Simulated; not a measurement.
A set of 12 reactions (group exchange), with CCSD(T)/CBS values in kJ/mol:

```json
{"reaction": "`CCCCCCCCCCO` + `C=C(C)C` → `C=C(C)CCC` + `CCCCCCCCO`", "ΔE": "-0.4"}
{"reaction": "`CC[CH2][SnH3]` + `CNC` → `CCCCNC` + `[SnH4]`", "ΔE": "15.0"}
{"reaction": "`BB(C)[SiH2]F` + `CCF` → `CC(F)[SiH2]F` + `BBC`", "ΔE": "13.4"}
{"reaction": "`CSC#N` + `[AlH3]` → `N#[C][AlH2]` + CH₃SH", "ΔE": "-102.2"}
{"reaction": "`CCCCCCCO` + CH₄ → `CCCCCC` + `CCO`", "ΔE": "9.6"}
{"reaction": "`C[SiH](Cl)CF` + `BC` → `BC[SiH](C)Cl` + `CF`", "ΔE": "-36.7"}
{"reaction": "`C[SiH](F)[SeH]` + `[NH2][GaH2]` → `[NH2][GaH][SeH]` + `C[SiH2]F`", "ΔE": "-38.0"}
{"reaction": "`O[PH][SbH2]` + `[SiH3][SiH3]` → `OP[SiH2][SiH3]` + `[SbH3]`", "ΔE": "20.6"}
{"reaction": "`BC(=O)CO` + `NC([SiH3])=S` → `BC([SiH3])=S` + `NC(=O)CO`", "ΔE": "-46.8"}
{"reaction": "`N[SiH2]SS` + `CS[SiH3]` → `CS[SiH2][SiH2]N` + `SS`", "ΔE": "73.5"}
{"reaction": "`C=C=CCF` + `C=C[SiH3]` → `C=C([SiH3])CF` + `C=C=C`", "ΔE": "-2.8"}
{"reaction": "`C=[N][InH2]` + `B1CO1` → `[InH2][B]1CO1` + `C=N`", "ΔE": "-9.6"}
```

Computed with an electronic-structure code on PBE0-D4/def2-TZVP structures; ΔE is electronic, products minus reactants. CCSD(T)/CBS is the MP2 limit (def2-TZVPP, def2-QZVPP) plus CCSD(T) − MP2 in def2-TZVPP, frozen cores. This one scheme is used for every species. Functionals use def2-TZVPP. B3LYP here is the variant with VWN-RPA as its local correlation; programs differ in this. def2 core potentials past Kr. For Ga, In, Sb, Se, Sn outer-core shells are correlated without core-valence functions, which leaves a few kJ/mol of doubt a bond. Scalar relativity is left out up to krypton. Each species was taken in one conformer, which may not be the lowest. Close contacts that the SMILES don't draw, and that count in the energies: O···B 1.73 Å in `BC(=O)CO`; S···B 2.10 Å in `BC([SiH3])=S`.

(1) Give the mean, mean absolute and largest difference (level minus CCSD(T)/CBS, kJ/mol) for: PBE-D4, r2SCAN-D4, PBE0-D4, ωB97X-V, ωB97M-V, B2PLYP, PBE, B3LYP, SCS-MP2/def2-TZVPP, CCSD/def2-TZVPP, CCSD(T)/def2-TZVPP, HF/def2-QZVPP, MP2/CBS(def2), CCSD/CBS(def2). (Estimate.)

The largest T1 diagnostic in the set is 0.020, for `BC([SiH3])=S` (customary mark 0.02).

CCSD(T)/CBS is a level of theory with its own doubt, and the functionals carry their triple-zeta basis error, so these figures describe this set and don't rank the functionals.

Answers

(1) The calculation gave: 
```tsv
level	mean	mean absolute	largest
PBE-D4	1.9	6.6	23.3
r2SCAN-D4	0.9	3.7	14.0
PBE0-D4	0.0	5.4	15.5
ωB97X-V	-0.3	4.0	-11.0
ωB97M-V	0.0	3.4	-9.9
B2PLYP	0.7	2.7	5.4
PBE	1.8	6.4	21.0
B3LYP	1.2	3.8	9.2
SCS-MP2/def2-TZVPP	-0.1	2.3	7.0
CCSD/def2-TZVPP	-2.1	2.7	-7.1
CCSD(T)/def2-TZVPP	-1.4	2.1	-6.5
HF/def2-QZVPP	-2.1	6.8	-11.7
MP2/CBS(def2)	1.4	3.3	9.0
CCSD/CBS(def2)	-0.7	1.2	-4.0
```

Wall times of runs on species here (4 to 33 atoms): PBE-D4/def2-TZVPP single point (48 runs), 0.3 to 14 s each on 2 to 10 threads, plus one NVIDIA H100 GPU for 7 of the runs; r2SCAN-D4/def2-TZVPP single point (48 runs), 0.6 to 20 s each on 2 to 10 threads, plus one NVIDIA H100 GPU for 7 of the runs; wB97X-V/def2-TZVPP single point (48 runs), 0.75 to 27 s each on 2 to 10 threads, plus one NVIDIA H100 GPU for 7 of the runs; MP2/def2-QZVPP single point (35 runs), 4.1 to 59 s each on 2 to 10 threads, plus one NVIDIA H100 GPU for 7 of the runs; PBE0-D4/def2-TZVP relaxation (48 runs), 0.85 s to 2 min each on 2 to 10 threads, plus one NVIDIA H100 GPU for 7 of the runs; PBE0-D4/def2-TZVP vibrational analysis (33 runs), 1.7 s to 5.1 min each on 2 to 4 threads. They ran on various AMD EPYC, Arm Neoverse and Intel Xeon processors (where recorded). Some hosts and some GPUs were shared with other jobs. The program was a development build.
